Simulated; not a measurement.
Consider the ligand exchange at the Si–C bond: `C=C=C(O)[SiH3]` + `N[SiH](Cl)Cl` → `[SiH3]N[SiH](Cl)Cl` + `C=C=CO`.

Isolated molecules relaxed with PBE0-D4/def2-TZVP; ΔE leaves out vibrations. CBS: MP2 limit from def2 TZ/QZ plus the TZ coupled-cluster correction, frozen cores. DFT in def2-TZVPP. B3LYP here is the variant with VWN-RPA as its local correlation; programs differ in this. Each species was taken in one conformer, which may not be the lowest.

```
             level  ΔE (kJ/mol)  difference from CCSD(T)/CBS
            PBE-D4        -41.4                          9.2
           PBE0-D4        -45.9                          4.7
          B3LYP-D4        -49.4                          1.2
            B2PLYP        -49.8                          0.8
SCS-MP2/def2-TZVPP        -53.0                         -2.4
CCSD(T)/def2-TZVPP        -51.6                         -1.0
    MP2/def2-QZVPP        -50.4                          0.2
SCS-MP2/def2-QZVPP        -52.6                         -2.0
      HF/CBS(def2)        -60.2                         -9.6
    CCSD/CBS(def2)        -52.3                         -1.7
       CCSD(T)/CBS        -50.6                            0
```

Largest T1 diagnostic among the species: 0.013.

From PBE to PBE0 (25 % exact exchange), in def2-TZVPP and without D4, ΔE moves by −4.4 kJ/mol. In def2-TZVPP, CCSD(T) changes the Hartree–Fock value by +7.9 kJ/mol (the triples alone add +1.8 kJ/mol) and MP2 changes it by +8.8 kJ/mol.

CCSD(T)/CBS has its own doubt, a few kJ/mol and more with outer-core shells, so smaller differences from it don't rank the levels.

Wall times of runs on species here (7 to 11 atoms): PBE-D4/def2-TZVPP single point (4 runs), 1 to 3.2 s each; B3LYP-D4/def2-TZVPP single point (4 runs), 1.5 to 7 s each; PBE0-D4/def2-TZVP relaxation (4 runs), 10 to 45 s each; PBE0-D4/def2-TZVP vibrational analysis (3 runs), 76 s to 2.9 min each. They ran on 2 to 4 threads of various AMD EPYC and Arm Neoverse processors. The hosts were shared, so the times are rough. The program was a development build.
